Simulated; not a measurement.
Consider the ligand exchange at the Si–F bond: `CN[SiH2]F` + NH₃ → `CN[SiH2]N` + H–F.

Computed with an electronic-structure code on PBE0-D4/def2-TZVP structures; ΔE is electronic, products minus reactants. CCSD(T)/CBS is the MP2 limit (def2-TZVPP, def2-QZVPP) plus CCSD(T) − MP2 in def2-TZVPP, frozen cores. This one scheme is used for every species. DFT in def2-TZVPP. One conformer a species, not always the lowest.

CCSD(T)/CBS gives +95.3 kJ/mol.

**Question.** Another level gave +99.3 kJ/mol. Which?
A. CAM-B3LYP/def2-TZVPP
B. HF/def2-TZVPP
C. PBE-D4/def2-TZVPP
D. ωB97X-V/def2-TZVPP

**Answer.** D. ωB97X-V 99.3, PBE-D4 93.4, CAM-B3LYP 104.7, HF/def2-TZVPP 109.2 kJ/mol.

Largest T1 diagnostic among the species: 0.011.

The D4 term adds −5.6 kJ/mol with B3LYP and −3.0 kJ/mol with PBE0; it sums over pairs of atoms, weighted by their polarisabilities, and B3LYP, whose exchange is more repulsive, gets the larger term. Leaving LDA and LC-ωPBE aside and taking each functional with its dispersion term where it has one, the values, not all of them listed here, spread over 13.1 kJ/mol, from revPBE-D4 to B97M-V. LDA lies −7.9 kJ/mol from PBE without D4. In def2-TZVPP, CCSD(T) changes the Hartree–Fock value by −12.8 kJ/mol (the triples alone add −1.4 kJ/mol) and MP2 changes it by −14.8 kJ/mol.

B3LYP here is the variant with VWN-RPA as its local correlation; programs differ in this.

CCSD(T)/CBS has its own doubt, a few kJ/mol and more with outer-core shells, so smaller differences from it don't rank the levels.

Wall-clock times of runs on species here (2 to 12 atoms): revPBE-D4/def2-TZVPP single point (4 runs), 0.15 to 2.6 s each; PBE0-D4/def2-TZVP vibrational analysis (4 runs), 1.2 s to 3.2 min each. They ran on 2 to 4 threads of AMD EPYC 7B13 or AMD EPYC 7R13 (where recorded). Some hosts were shared, and the program was a development build.
